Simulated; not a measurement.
`CO[SiH](C)[SeH]` + H₂S → `C[SiH](S)[SeH]` + CH₃OH  (ligand exchange at the Si–O bond)

Computed with an electronic-structure code on PBE0-D4/def2-TZVP structures; ΔE is electronic, products minus reactants. CCSD(T)/CBS adds triple-zeta CCSD(T) − MP2 to the extrapolated MP2 energy (def2 sets, frozen cores). This one scheme is used for every species. DFT in def2-TZVPP. B3LYP here is the variant with VWN-RPA as its local correlation; programs differ in this. For Se outer-core shells are correlated without core-valence functions, which leaves a few kJ/mol of doubt a bond. Scalar relativity is left out up to krypton. Each species was taken in one conformer, which may not be the lowest.

(1) Is it downhill or uphill in electronic energy at CCSD(T)/CBS, and by how much? (Best estimate.)

(2) What do these levels give: PBE-D4, r2SCAN-D4, B3LYP-D4, ωB97X-V, r2SCAN, HF/def2-TZVPP, MP2/def2-TZVPP, SCS-MP2/def2-TZVPP, SCS-MP2/def2-QZVPP, HF/CBS(def2), MP2/CBS(def2), CCSD/CBS(def2)? (An estimate is asked.)

Largest T1 diagnostic among the species: 0.010.

Results:

(1) The program gave: Uphill: ΔE = +0.45 eV.

(2) The calculation gave: PBE-D4 0.34, r2SCAN-D4 0.44, B3LYP-D4 0.48, ωB97X-V 0.46, r2SCAN 0.43, HF/def2-TZVPP 0.57, MP2/def2-TZVPP 0.45, SCS-MP2/def2-TZVPP 0.49, SCS-MP2/def2-QZVPP 0.47, HF/CBS(def2) 0.58, MP2/CBS(def2) 0.41, CCSD/CBS(def2) 0.46 eV.

In def2-TZVPP, CCSD(T) changes the Hartree–Fock value by −0.08 eV (the triples alone add −0.02 eV) and MP2 changes it by −0.12 eV.

Wall times of runs on species here (3 to 13 atoms): PBE-D4/def2-TZVPP single point (4 runs), 0.2 to 2.9 s each on 2 to 4 threads, plus one NVIDIA H100 GPU for one of the runs; CCSD(T)/def2-QZVPP single point (2 runs), 8 to 87 s each on 2 threads. They ran on AMD EPYC 7R13 or Arm Neoverse V1 (where recorded). Some hosts and some GPUs were shared, so the times are rough. The program was a development build.
